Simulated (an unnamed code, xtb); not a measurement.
Molecule: C$_{3}$H, net charge -1, singlet state. It need not be the lowest isomer of its formula. SMILES: [C][C][CH-]

Atoms: C1, C2, C3, H4. Bonds: C1-C2, C1-H4, C2-C3.

Optimised bond lengths (Å) and angles (degrees) at several levels: GFN1-xTB with xtb; GFN2-xTB with xtb; PBE/def2-TZVP with the unnamed code; r2SCAN/def2-TZVP with the unnamed code; B3LYP-D3(BJ)/def2-TZVP with the unnamed code; wB97X-V/def2-TZVP with the unnamed code; MP2/def2-TZVP with the unnamed code.

```csv
coordinate,GFN1-xTB,GFN2-xTB,PBE/def2-TZVP,r2SCAN/def2-TZVP,B3LYP-D3(BJ)/def2-TZVP,wB97X-V/def2-TZVP,MP2/def2-TZVP
C1-C2,1.332,1.346,1.352,1.344,1.344,1.348,1.357
C1-H4,1.098,1.139,1.123,1.114,1.111,1.112,1.111
C2-C3,1.262,1.278,1.292,1.283,1.277,1.275,1.281
C2-C1-H4,118.3,113.4,109.9,109.7,109.9,108.4,109.0
C1-C2-C3,171.8,170.3,173.7,174.1,174.8,176.0,174.1
```
